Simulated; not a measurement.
Values are calculated unless marked as measured or tabulated.
Q: All-electron atom: Pa IV in [Rn] 5f2. Level of theory: scalar-relativistic Kohn-Sham, PBEsol, spin-polarised, spherical densities, point nucleus; open shells are filled with parallel spins first (spin-orbit coupling, left out, can overturn this in heavy ions) (a radial shooting solver on a logarithmic mesh with Libxc functionals). Some entries of the table are withheld. Estimate them.

| orbital | occ. | eigenvalue (hartree) | <1/r> (bohr^-1) | <r^2> (bohr^2) |
|---|---|---|---|---|
| 1s down | 1 | -4154.162 | 120.6 | 0.0002695 |
| 1s up | 1 | -4154.162 | 120.6 | 0.0002695 |
| 2s up | 1 | -774.1416 | 28.40 | 0.004035 |
| 2s down | 1 | -774.1415 | 28.40 | 0.004035 |
| 2p up | 3 | -645.3333 | 23.81 | 0.003592 |
| 2p down | 3 | -645.3332 | 23.81 | 0.003592 |
| 3s up | 1 | -195.3030 | 10.47 | 0.02585 |
| 3s down | 1 | -195.2972 | 10.47 | 0.02585 |
| 3p up | 3 | -159.4661 | 9.179 | 0.02764 |
| 3p down | 3 | -159.4602 | 9.180 | 0.02764 |
| 3d up | 5 | -127.9411 | 8.529 | 0.02299 |
| 3d down | 5 | -127.9364 | 8.529 | 0.02299 |
| 4s up | 1 | -49.98777 | 4.564 | 0.1198 |
| 4s down | 1 | -49.98371 | 4.564 | 0.1198 |
| 4p up | 3 | -38.28170 | 4.022 | 0.1396 |
| 4p down | 3 | -38.27821 | 4.022 | 0.1396 |
| 4d up | 5 | -26.35400 | 3.633 | 0.1527 |
| 4d down | 5 | -26.35024 | 3.633 | 0.1527 |
| 4f up | 7 | -13.64306 | 3.287 | 0.1539 |
| 4f down | 7 | -13.63726 | 3.287 | 0.1539 |
| 5s up | 1 | -11.65388 | 2.046 | 0.5197 |
| 5s down | 1 | -11.63375 | 2.049 | 0.5188 |
| 5p up | 3 | -8.06386 | 1.765 | 0.6627 |
| 5p down | 3 | -8.03647 | 1.768 | 0.6610 |
| 5d up | 5 | -4.25483 | 1.456 | 0.9357 |
| 5d down | 5 | -4.21881 | 1.459 | 0.9328 |
| 6s up | 1 | -2.51687 | 0.8765 | 2.507 |
| 6s down | 1 | -2.47466 | 0.8738 | 2.521 |
| 6p up | 3 | -1.64361 | 0.7084 | 3.696 |
| 6p down | 3 | -1.60889 | 0.7040 | 3.736 |
| 5f up | 2 | -0.91095 | 0.8930 | (1) |
| 5f down | 0 | -0.87102 | 0.8875 | (2) |

A: 
(1) 5f up <r^2> (bohr^2): 2.645
(2) 5f down <r^2> (bohr^2): 2.711

Cost: the run behind this took 0.36 s (wall time) on one thread (processor not recorded).
